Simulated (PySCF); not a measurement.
SMILES C(C(C=C)=C)C(=C)C#N, C$_{8}$H$_{9}$N

Geometry (Å), atoms numbered from 1 in this order:
```xyz
18

C     2.0726    0.8106    0.4303
C     1.7534   -0.3974   -0.0195
C     0.5321   -0.7696   -0.7187
C     0.3260   -2.0328   -1.0895
C    -0.5135    0.2888   -0.9815
C    -1.3186    0.5508    0.2650
C    -1.5076    1.7465    0.8170
C    -1.9045   -0.6005    0.8481
N    -2.3818   -1.5379    1.3031
H     1.4306    1.6674    0.3204
H     3.0044    0.9862    0.9400
H     2.4464   -1.2154    0.1323
H     1.0485   -2.8051   -0.8873
H    -0.5726   -2.3421   -1.5956
H    -1.1897   -0.0705   -1.7622
H    -0.0534    1.2171   -1.3229
H    -2.1001    1.8722    1.7075
H    -1.0809    2.6381    0.3886
```

Computed, not measured: GIAO HCTH407/pcseg-1 magnetisability, rotational g tensor and spin-rotation constants, non-relativistic, gas phase in PySCF 2.14.0. Geometry: GFN2-xTB.

Problem. How diamagnetic is it, and how anisotropic?

Solution. Isotropic -1167 × 10⁻³⁰ J/T², or -70.3 × 10⁻⁶ cm³/mol; principal values -1335, -1119, -1046 × 10⁻³⁰ J/T², anisotropy 260 × 10⁻³⁰ J/T² (root of half the summed squared differences of the principal values). The susceptibility is in cgs units.

Problem. Split it along the inertial axes a, b, c into diamagnetic and paramagnetic parts about the centre of mass, with the quadrupole moment.

Solution. 
| axis | χ (10⁻⁶ cm³/mol) | diamagnetic (10⁻⁶ cm³/mol) | paramagnetic (10⁻⁶ cm³/mol) | summed x² of all electrons (Å²) | quadrupole Θ (D Å) |
| --- | --- | --- | --- | --- | --- |
| a | -72.4 | -689.9 | 617.5 | 177.5 | -7.21 |
| b | -64.0 | -944.2 | 880.2 | 117.5 | +7.05 |
| c | -74.4 | -1251.6 | 1177.2 | 45.1 | +0.16 |

Anisotropies 2χaa − χbb − χcc = -6.5 and 2χbb − χaa − χcc = +18.8 × 10⁻⁶ cm³/mol. Θ is traceless in Buckingham's convention.

Problem. And the rotational g tensor?

Solution. 
| axis | rotational constant (GHz) | g | nuclear part | electronic part |
| --- | --- | --- | --- | --- |
| a | 2.1444 | -0.0209 | 0.6012 | -0.6221 |
| b | 1.4065 | -0.0248 | 0.5568 | -0.5816 |
| c | 1.0450 | -0.0114 | 0.5666 | -0.5779 |

Asymmetric top; isotopes 12C, 1H, 14N; no vibrational averaging.

Time and hardware: the PySCF run behind this (18 atoms in its input) took 37 s of wall time on one thread of Arm Neoverse V2, with a peak memory of 0.67 GiB. The host was shared with other jobs.
